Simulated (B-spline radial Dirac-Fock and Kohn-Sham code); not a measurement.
**Photoelectron lines of Ds⁵⁺ at 185 eV**

System: Ds⁵⁺, [Rn] 5f14 6d5 (predicted ground configuration).

Input file task.json (cfg lists n, l and occupation; rrms is the nuclear radius in fm):

```json
{"items": [{
  "Z": 110,
  "q": 5,
  "cfg": [[1, 0, 2], [2, 0, 2], [2, 1, 6], [3, 0, 2], [3, 1, 6], [3, 2, 10], [4, 0, 2], [4, 1, 6], [4, 2, 10], [4, 3, 14], [5, 0, 2], [5, 1, 6], [5, 2, 10], [5, 3, 14], [6, 0, 2], [6, 1, 6], [6, 2, 5]],
  "A": 282,
  "rrms": 6.0522,
  "do": ["binding", "quiet", "photo", "scan"],
  "hv": [40.7, 63.6, 81.0, 185.0, 302.0, 647.0, 1020.0, 2120.0, 2700.0, 2980.0, 3010.0, 3060.0, 3160.0, 8220.0, 10300.0, 22200.0, 22600.0, 33600.0, 34800.0, 37300.0, 50700.0, 71100.0, 109000.0, 130000.0]
}]}
```

Launch: `python xray_run.py task.json out`

Calculated with a radial B-spline solver, using independent-particle photoionisation in a Dirac-Hartree-Slater potential with a Latter tail, all multipoles, thresholds from Dirac-Fock ΔSCF. The asymmetry parameter β is from the dipole term alone. Kinetic energies are from the vacuum level. Open shells are spread statistically over j, without multiplet splitting.

| subshell | electrons | binding (eV) | kinetic (eV) | σ (kb) | β |
| --- | --- | --- | --- | --- | --- |
| O6 (5f5/2) | 6 | 129.5 | 55.48 | 5800 | 0.41 |
| O7 (5f7/2) | 8 | 124.3 | 60.75 | 6370 | 0.50 |
| P2 (6p1/2) | 2 | 153.7 | 31.30 | 349 | 1.82 |
| P3 (6p3/2) | 4 | 114.4 | 70.62 | 181 | -0.20 |
| P4 (6d3/2) | 2 | 68.27 | 116.7 | 40.9 | 1.69 |
| P5 (6d5/2) | 3 | 65.11 | 119.9 | 52.0 | 1.06 |

Branching ratios of the spin-orbit partners (statistical value in brackets): 5f 1.10 (1.33), 6p 0.52 (2.00), 6d 1.27 (1.50).

At such low photon energies correlation between channels can change these cross sections by tens of per cent.

Run: 9.7 s of CPU time on 1 thread of Neoverse-V1 (shared host), peak memory 0.48 GiB.
